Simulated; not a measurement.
Ru+, 43 electrons, occupied as [Kr] 4d7 (the NIST ground configuration). All-electron calculation, Dirac Kohn-Sham, B86b exchange with PBE correlation, spin-unpolarised, spherical densities, finite nucleus; open shells fill j = l - 1/2 first; Fermi nuclear charge, rms radius 4.4809 fm. Program: a radial shooting solver on a logarithmic mesh with Libxc functionals.

Unscreened Slater integrals over Kohn-Sham orbitals (cm^-1). Large and small components are both included. Empty in this configuration: 5s1/2.

integral          value
F0(4d5/2,4d5/2)  121440
F2(4d5/2,4d5/2)   59118
F4(4d5/2,4d5/2)   38103
F0(4d5/2,4d3/2)  122240
F2(4d5/2,4d3/2)   59530
G2(4d5/2,4d3/2)   59509
G4(4d5/2,4d3/2)   38368
F0(4d5/2,4p3/2)  141360
F2(4d5/2,4p3/2)   67167
G1(4d5/2,4p3/2)   83143
G3(4d5/2,4p3/2)   50355
F0(4d5/2,4p1/2)  142640
G3(4d5/2,4p1/2)   49679
F0(4d5/2,5s1/2)   78024
G2(4d5/2,5s1/2)   16205
F0(4d3/2,4d3/2)  123050
F2(4d3/2,4d3/2)   59961
F0(4d3/2,4p3/2)  142580
F2(4d3/2,4p3/2)   68090
G1(4d3/2,4p3/2)   84584
G3(4d3/2,4p3/2)   51249
F0(4d3/2,4p1/2)  143890
G1(4d3/2,4p1/2)   83595
F0(4d3/2,5s1/2)   78209
G2(4d3/2,5s1/2)   15771
F0(4p3/2,4p3/2)  173470
F2(4p3/2,4p3/2)   90848
F0(4p3/2,4p1/2)  175830
G2(4p3/2,4p1/2)   91887
F0(4p3/2,5s1/2)   81968
G1(4p3/2,5s1/2)  5192.9
F0(4p1/2,4p1/2)  178320
F0(4p1/2,5s1/2)   82181
G1(4p1/2,5s1/2)  4907.3
F0(5s1/2,5s1/2)   64833

The calculation behind this took 0.11 s on one thread of Arm Neoverse V2. The host was shared, so the time is rough.
